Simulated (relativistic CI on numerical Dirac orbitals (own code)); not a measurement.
**What each ingredient does to the levels of Pa55+**

Base calculation: Dirac-Coulomb-Breit CI, orbitals from a KLI potential per configuration, model QED, unscaled Slater integrals.

CI space (outside the closed core [Ar] 3d10): 4s2.4p6, 4s2.4p5.4d, 4s2.4p5.4f, 4s.4p6.4d, 4s.4p6.4f, 4p6.4d.4f, 4s2.4p5.5s, 4p6.4d2, 4p5.4d3, 4p5.4d2.4f, 4p5.4d2.5s, 4p6.4f2, 4p5.4d.4f2, 4p5.4f3, 4p5.4f2.5s. Double excitations out of closed p, d and f shells are left out; levels of such configurations are missing from the list, as are those of other unlisted configurations, and high levels can miss mixing partners.

Variants: (1) valence Slater integrals scaled by 0.9; (2) one mean potential for all configurations. Shifts of the energy above 4s2.4p6 1S_0, in eV, for the lowest level and the first level of each name with at least 55 % of one term (blank where a level changes its place among those of its configuration and J or its character, or is not in the variant):

```tsv
Level	Base	Δ(1)	Δ(2)
4s2.4p6 1S_0	0.00	0.00	0.00
4s2.4p5.4d 3P°_0	209.93	+1.31	-0.05
4s2.4p5.4d 3P°_1	217.58	+0.70	-0.05
4s2.4p5.4d 3F°_3	220.22	+0.29	-0.05
4s2.4p5.4d 3F°_4	273.16	+0.70	-0.05
4s2.4p5.4d 3D°_3	283.93	-0.39	-0.05
4s2.4p5.4d 3F°_2	500.92	+0.59	-0.05
4s2.4p5.4f 3D_1	530.64	+1.38	-0.26
4s2.4p5.4f 3D_2	538.62	+0.66	-0.27
4s2.4p5.4f 3G_4	539.93	+0.20	-0.27
4s2.4p5.4f 3G_5	553.80	+0.44	-0.27
4s2.4p5.4f 3F_4	563.10	-0.47	-0.27
4s2.4p5.4f 1D_2	564.50	-0.72	-0.28
4s.4p6.4d 3D_1	671.42	-0.09	-0.02
4s.4p6.4d 3D_2	675.05	-0.26	-0.02
4s.4p6.4d 3D_3	726.10	+0.54	-0.02
4s.4p6.4d 1D_2	737.49	-0.71	-0.01
4s2.4p5.4f 3G_3	822.74	+0.22	-0.28
4s.4p6.4f 3F°_2	990.55	+0.13	-0.24
4s.4p6.4f 3F°_3	992.82	-0.03	-0.24
4s.4p6.4f 3F°_4	1007.29	+0.17	-0.24
4s.4p6.4f 1F°_3	1012.55	-0.38	-0.24
```

At this charge energies of transitions that change n are usually good to better than 1 %, and those within a shell (Δn = 0) to a few per cent.

Ionisation energy from the two ground configurations alone: base 3487.19 eV. The NIST ASD value (theoretical) is 3488 eV.

LS names give the leading component of a level, which can be under half, so a name can repeat, a term be missing and a line seem to break the LS rules.

Run times: 3 timed runs behind this took 1.1 to 1.4 s of wall time each, on one thread of Arm Neoverse V1. The hosts were shared, so the times are rough.
